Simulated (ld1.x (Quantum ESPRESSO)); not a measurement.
# Building the TM potential for fluorine (PBE, scalar-relativistic).

The input file (ld1.x (Quantum ESPRESSO) 7.5):

```
&input
   title='F', zed=9., rel=1, dft='PBE', iswitch=3,
   config='[He] 2s2 2p5 3d-2',
   nld=3, rlderiv=2.00, eminld=-4.0, emaxld=5.0, deld=0.02
 /
 &inputp
   pseudotype=2, tm=.true., lloc=0,
   nlcc=.false.,
   file_pseudopw='F.UPF', file_wfcaegen='ae.wfc', file_wfcncgen='nc.wfc', file_beta='beta', file_chi='chi'
 /
3
2P  2  1   5.00   0.00  1.75  1.75  0.0
3D  3  2  -2.00   0.30  1.85  1.85  0.0
2S  1  0   2.00   0.00  0.65  0.65  0.0
 &test
   configts(1)='2s2 2p5'
 /
```

Command:

```bash
ld1.x < F.in > F.out
```

Resulting log (shortened: banner, matrices, multipoles, cross overlaps and the repeated all-electron block are left out):

```
Program LD1 v.7.5
     --------------------------- All-electron run ----------------------------

     F
     scalar relativistic calculation

     atomic number is  9.00
     dft =PBE   lsd =0 sic =0 latt =0  beta=0.20 tr2=1.0E-14
     Exchange-correlation= PBE
                           (   1   4   3   4   0   0   0)
     mesh =1105 r(mesh) =  99.76081 a.u. xmin = -7.00 dx = 0.01250
     1 Ry =  13.60569312 eV, c = 137.03599908

     n l     nl                  e(Ry)          e(Ha)          e(eV)
     1 0     1S 1( 2.00)       -48.7570       -24.3785      -663.3734
     2 0     2S 1( 2.00)        -2.1976        -1.0988       -29.8996
     2 1     2P 1( 5.00)        -0.8167        -0.4083       -11.1117

     final scf error:  6.3E-15 reached in  26 iterations

     Etot =    -199.489330 Ry,     -99.744665 Ha,   -2714.190600 eV

     Ekin =     199.322998 Ry,      99.661499 Ha,    2711.927538 eV
     Encl =    -477.724055 Ry,    -238.862027 Ha,   -6499.766885 eV
     Eh   =      99.339620 Ry,      49.669810 Ha,    1351.584389 eV
     Exc  =     -20.427893 Ry,     -10.213946 Ha,    -277.935642 eV

     normalization and overlap integrals

     s(1S/1S) =  1.000000  <r> =   0.1763  <r2> =    0.0420  r(max) =   0.1139
     s(2S/2S) =  1.000000  <r> =   1.0034  <r2> =    1.2282  r(max) =   0.7617
     s(2P/2P) =  1.000000  <r> =   1.1050  <r2> =    1.6384  r(max) =   0.7066

     ------------------------ End of All-electron run ------------------------

     --------------------- Generating NC pseudopotential ---------------------

      Generating local pot.: lloc=0, matching radius rcloc =   0.6500

      Wfc   2P  rcut= 1.738  Using Troullier-Martins method

      Wfc   3D  rcut= 1.827  Using Troullier-Martins method

     ------------------- End of pseudopotential generation -------------------

     Computing logarithmic derivative in   2.00681
     Computing logarithmic derivative in   2.00681
     Computing the partial wave expansion
       no projector for channel:   0
     R is outside the sphere for l=    1 j= 0.00
     R is outside the sphere for l=    2 j= 0.00

     ---------------------- Testing the pseudopotential ----------------------

     F
     scalar relativistic calculation

     atomic number is  9.00   valence charge is  7.00
     dft =PBE   lsd =0 sic =0 latt =0  beta=0.20 tr2=1.0E-14
     mesh =1105 r(mesh) =  99.76081 xmin = -7.00 dx = 0.01250

     n l     nl             e AE (Ry)        e PS (Ry)    De AE-PS (Ry)
     1 0     2S   1( 2.00)       -2.19758       -2.19764        0.00006
     2 1     2P   1( 5.00)       -0.81670       -0.81670        0.00000

     eps = 5.4E-15  iter = 16

     Etot =    -199.489330 Ry,     -99.744665 Ha,   -2714.190600 eV
     Etotps =   -46.922706 Ry,     -23.461353 Ha,    -638.415938 eV

     Ekin =      30.050304 Ry,      15.025152 Ha,     408.855208 eV
     Encl =     -99.458887 Ry,     -49.729443 Ha,   -1353.207089 eV
     Ehrt =      41.038142 Ry,      20.519071 Ha,     558.352372 eV
     Ecxc =      -8.801271 Ry,      -4.400635 Ha,    -119.747391 eV
     Epseu=      -9.750995 Ry,      -4.875497 Ha,    -132.669039 eV

     ---------------------- End of pseudopotential test ----------------------
```

Generation and configuration tests took about 0.71 s on one core of a shared server CPU.

Transferability test of the new file with ld1.x, input:

```
&input
   title='F', zed=9., rel=1, dft='PBE', iswitch=2,
   config='[He] 2s2 2p5 3d-2'
 /
 &test
   file_pseudo='F.UPF', nconf=8,
   configts(1)='2s2 2p5',
   configts(2)='2s2 2p4',
   configts(3)='2s2 2p3',
   configts(4)='2s2 2p2',
   configts(5)='2s2 2p5.3',
   configts(6)='2s2 2p4.5',
   configts(7)='2s1 2p5',
   configts(8)='2s2 2p1'
 /
```

```bash
ld1.x < F.test.in > F.test.out
```

Pseudopotential blocks of its output, shortened (energy terms left out; the distinct warnings before each block abridged to one line each):

```
     ---------------------- Testing the pseudopotential ----------------------

     n l     nl             e AE (Ry)        e PS (Ry)    De AE-PS (Ry)
     1 0     2S   1( 2.00)       -2.19758       -2.19764        0.00006
     2 1     2P   1( 5.00)       -0.81670       -0.81670        0.00000

     eps = 4.9E-15  iter = 16

     Etot =    -199.489330 Ry,     -99.744665 Ha,   -2714.190600 eV
     Etotps =   -46.922706 Ry,     -23.461353 Ha,    -638.415938 eV

     ---------------------- End of pseudopotential test ----------------------

          ---------------------- Testing the pseudopotential ----------------------

     n l     nl             e AE (Ry)        e PS (Ry)    De AE-PS (Ry)
     1 0     2S   1( 2.00)       -3.48292       -3.48754        0.00462
     2 1     2P   1( 4.00)       -2.08065       -2.06973       -0.01093  !

     eps = 9.5E-15  iter = 28

     Etot =    -198.064175 Ry,     -99.032088 Ha,   -2694.800384 eV
     Etotps =   -45.501104 Ry,     -22.750552 Ha,    -619.074064 eV
     dEtot_ae =       1.425155 Ry
     dEtot_ps =       1.421602 Ry,   Delta E=       0.003553 Ry

     ---------------------- End of pseudopotential test ----------------------

          ---------------------- Testing the pseudopotential ----------------------

     n l     nl             e AE (Ry)        e PS (Ry)    De AE-PS (Ry)
     1 0     2S   1( 2.00)       -4.99731       -4.99216       -0.00515  !
     2 1     2P   1( 3.00)       -3.60167       -3.54667       -0.05501  !

     eps = 3.5E-15  iter = 11

     Etot =    -195.242940 Ry,     -97.621470 Ha,   -2656.415526 eV
     Etotps =   -42.708970 Ry,     -21.354485 Ha,    -581.085146 eV
     dEtot_ae =       4.246390 Ry
     dEtot_ps =       4.213735 Ry,   Delta E=       0.032654 Ry

     ---------------------- End of pseudopotential test ----------------------

          Warning: n=2, l=1 expected 0 nodes, found 1
     ---------------------- Testing the pseudopotential ----------------------

     n l     nl             e AE (Ry)        e PS (Ry)    De AE-PS (Ry)
     1 0     2S   1( 2.00)       -6.70364       -6.65917       -0.04447  !
     2 1     2P   1( 2.00)       -5.34782       -5.19287       -0.15495  !

     eps = 6.5E-15  iter = 14

     Etot =    -190.786158 Ry,     -95.393079 Ha,   -2595.777923 eV
     Etotps =   -38.351421 Ry,     -19.175711 Ha,    -521.797671 eV
     dEtot_ae =       8.703171 Ry
     dEtot_ps =       8.571285 Ry,   Delta E=       0.131887 Ry

     ---------------------- End of pseudopotential test ----------------------

          ---------------------- Testing the pseudopotential ----------------------

     n l     nl             e AE (Ry)        e PS (Ry)    De AE-PS (Ry)
     1 0     2S   1( 2.00)       -1.86725       -1.86535       -0.00190
     2 1     2P   1( 5.30)       -0.49676       -0.49691        0.00015

     eps = 1.3E-15  iter = 18

     Etot =    -199.685554 Ry,     -99.842777 Ha,   -2716.860368 eV
     Etotps =   -47.118991 Ry,     -23.559495 Ha,    -641.086526 eV
     dEtot_ae =      -0.196224 Ry
     dEtot_ps =      -0.196285 Ry,   Delta E=       0.000060 Ry

     ---------------------- End of pseudopotential test ----------------------

          ---------------------- Testing the pseudopotential ----------------------

     n l     nl             e AE (Ry)        e PS (Ry)    De AE-PS (Ry)
     1 0     2S   1( 2.00)       -2.80814       -2.81133        0.00319
     2 1     2P   1( 4.50)       -1.41356       -1.41081       -0.00274

     eps = 9.2E-15  iter = 25

     Etot =    -198.934914 Ry,     -99.467457 Ha,   -2706.647396 eV
     Etotps =   -46.368764 Ry,     -23.184382 Ha,    -630.879175 eV
     dEtot_ae =       0.554415 Ry
     dEtot_ps =       0.553942 Ry,   Delta E=       0.000473 Ry

     ---------------------- End of pseudopotential test ----------------------

          ---------------------- Testing the pseudopotential ----------------------

     n l     nl             e AE (Ry)        e PS (Ry)    De AE-PS (Ry)
     1 0     2S   1( 1.00)       -3.49542       -3.52057        0.02515  !
     2 1     2P   1( 5.00)       -2.08974       -2.10108        0.01134  !

     eps = 8.1E-15  iter = 21

     Etot =    -196.660171 Ry,     -98.330085 Ha,   -2675.697932 eV
     Etotps =   -44.082509 Ry,     -22.041255 Ha,    -599.773092 eV
     dEtot_ae =       2.829159 Ry
     dEtot_ps =       2.840197 Ry,   Delta E=      -0.011038 Ry

     ---------------------- End of pseudopotential test ----------------------

          ---------------------- Testing the pseudopotential ----------------------

     n l     nl             e AE (Ry)        e PS (Ry)    De AE-PS (Ry)
     1 0     2S   1( 2.00)       -8.57765       -8.44986       -0.12779  !
     2 1     2P   1( 1.00)       -7.29740       -6.96570       -0.33170  !

     eps = 7.7E-15  iter =  9

     Etot =    -184.479831 Ry,     -92.239915 Ha,   -2509.975963 eV
     Etotps =   -32.280972 Ry,     -16.140486 Ha,    -439.204999 eV
     dEtot_ae =      15.009499 Ry
     dEtot_ps =      14.641734 Ry,   Delta E=       0.367765 Ry

     ---------------------- End of pseudopotential test ----------------------
```
